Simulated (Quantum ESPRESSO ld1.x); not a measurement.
ld1.x (Quantum ESPRESSO 7.5) input

```
 &input
    zed=101.0,
    iswitch=1,
    rel=2,
    dft='RXC-VWN',
    config='[Xe] 4f14',
    rel_dist='energy',
    lsmall=.true.,
    prefix='ld1',
    max_out_wfc=37,
    file_charge='ld1.rho',
 /
```

Output (excerpt):

```
     Program LD1 v.7.5 starts

     --------------------------- All-electron run ----------------------------

     dirac relativistic calculation

     atomic number is101.00
     dft =RXC-VWN   lsd =0 sic =0 latt =0  beta=0.20 tr2=1.0E-14
     Exchange-correlation= RXC-VWN
                           (   3   2   0   0   0   0   0)
     mesh =2153 r(mesh) =  99.57185 a.u. xmin = -8.00 dx = 0.00800
     1 Ry =  13.60569312 eV, c = 137.03599908

     n l j   nl                  e(Ry)          e(Ha)          e(eV)
     Spin orbit split results
     1 0 0.5 1S 1( 2.00)    -10733.6735     -5366.8367   -146039.0672
     2 0 0.5 2S 1( 2.00)     -2141.6670     -1070.8335    -29138.8640
     2 1 0.5 2P 1( 2.00)     -2072.3363     -1036.1682    -28195.5720
     2 1 1.5 2P 1( 4.00)     -1626.7335      -813.3668    -22132.8371
     3 0 0.5 3S 1( 2.00)      -611.0256      -305.5128     -8313.4263
     3 1 0.5 3P 1( 2.00)      -579.9860      -289.9930     -7891.1121
     3 1 1.5 3P 1( 4.00)      -474.3170      -237.1585     -6453.4114
     4 0 0.5 4S 1( 2.00)      -215.5531      -107.7765     -2932.7487
     4 1 0.5 4P 1( 2.00)      -201.2398      -100.6199     -2738.0069
     4 1 1.5 4P 1( 4.00)      -171.8379       -85.9189     -2337.9734
     3 2 1.5 3D 1( 4.00)      -427.9435      -213.9718     -5822.4681
     3 2 2.5 3D 1( 6.00)      -407.6614      -203.8307     -5546.5157
     5 0 0.5 5S 1( 2.00)       -99.7875       -49.8937     -1357.6780
     5 1 0.5 5P 1( 2.00)       -93.5134       -46.7567     -1272.3148
     5 1 1.5 5P 1( 4.00)       -84.1351       -42.0675     -1144.7158
     4 2 1.5 4D 1( 4.00)      -149.9122       -74.9561     -2039.6600
     4 2 2.5 4D 1( 6.00)      -144.6313       -72.3157     -1967.8096
     4 3 2.5 4F 1( 6.00)      -115.7124       -57.8562     -1574.3472
     4 3 3.5 4F 1( 8.00)      -114.1943       -57.0971     -1553.6920
     Averaged results
     1 0     1S 1( 2.00)    -10733.6735     -5366.8367   -146039.0672
     2 0     2S 1( 2.00)     -2141.6670     -1070.8335    -29138.8640
     2 1     2P 1( 6.00)     -1775.2678      -887.6339    -24153.7487
     3 0     3S 1( 2.00)      -611.0256      -305.5128     -8313.4263
     3 1     3P 1( 6.00)      -509.5400      -254.7700     -6932.6450
     4 0     4S 1( 2.00)      -215.5531      -107.7765     -2932.7487
     4 1     4P 1( 6.00)      -181.6385       -90.8193     -2471.3179
     3 2     3D 1(10.00)      -415.7742      -207.8871     -5656.8966
     5 0     5S 1( 2.00)       -99.7875       -49.8937     -1357.6780
     5 1     5P 1( 6.00)       -87.2612       -43.6306     -1187.2488
     4 2     4D 1(10.00)      -146.7437       -73.3719     -1996.5498
     4 3     4F 1(14.00)      -114.8449       -57.4224     -1562.5442

     final scf error:  5.0E-15 reached in  31 iterations

     Etot =  -70518.883970 Ry,  -35259.441985 Ha, -959458.294668 eV

     Ekin =   91970.058497 Ry,   45985.029249 Ha, 1251316.392416 eV
     Encl = -182219.414762 Ry,  -91109.707381 Ha,-2479221.438302 eV
     Eh   =   20559.278519 Ry,   10279.639260 Ha,  279723.234363 eV
     Exc  =    -828.806224 Ry,    -414.403112 Ha,  -11276.483145 eV

     normalization and overlap integrals

     s(1S/1S) =  1.000000  <r> =   0.0118  <r2> =    0.0002  r(max) =   0.0068
     s(2S/2S) =  1.000000  <r> =   0.0488  <r2> =    0.0029  r(max) =   0.0418
     s(2P/2P) =  1.000000  <r> =   0.0390  <r2> =    0.0020  r(max) =   0.0299
     s(2P/2P) =  1.000000  <r> =   0.0505  <r2> =    0.0031  r(max) =   0.0392
     s(3S/3S) =  1.000000  <r> =   0.1275  <r2> =    0.0188  r(max) =   0.1192
     s(3P/3P) =  1.000000  <r> =   0.1192  <r2> =    0.0167  r(max) =   0.1100
     s(3P/3P) =  1.000000  <r> =   0.1396  <r2> =    0.0227  r(max) =   0.1291
     s(4S/4S) =  1.000000  <r> =   0.2733  <r2> =    0.0845  r(max) =   0.2631
     s(4P/4P) =  1.000000  <r> =   0.2700  <r2> =    0.0832  r(max) =   0.2589
     s(4P/4P) =  1.000000  <r> =   0.3078  <r2> =    0.1076  r(max) =   0.2943
     s(3D/3D) =  1.000000  <r> =   0.1196  <r2> =    0.0168  r(max) =   0.0992
     s(3D/3D) =  1.000000  <r> =   0.1254  <r2> =    0.0183  r(max) =   0.1040
     s(5S/5S) =  1.000000  <r> =   0.5255  <r2> =    0.3080  r(max) =   0.5194
     s(5P/5P) =  1.000000  <r> =   0.5341  <r2> =    0.3193  r(max) =   0.5278
     s(5P/5P) =  1.000000  <r> =   0.5911  <r2> =    0.3906  r(max) =   0.5856
     s(4D/4D) =  1.000000  <r> =   0.2997  <r2> =    0.1033  r(max) =   0.2805
     s(4D/4D) =  1.000000  <r> =   0.3103  <r2> =    0.1105  r(max) =   0.2896
     s(4F/4F) =  1.000000  <r> =   0.2894  <r2> =    0.0967  r(max) =   0.2410
     s(4F/4F) =  1.000000  <r> =   0.2943  <r2> =    0.0998  r(max) =   0.2448

     ------------------------ End of All-electron run ------------------------
```

Run on one thread of a shared host, so times are rough (Intel(R) Xeon(R) Processor @ 2.60GHz): 0.78 s of CPU time, 0.8 s wall, 31 iterations on 2153 mesh points.
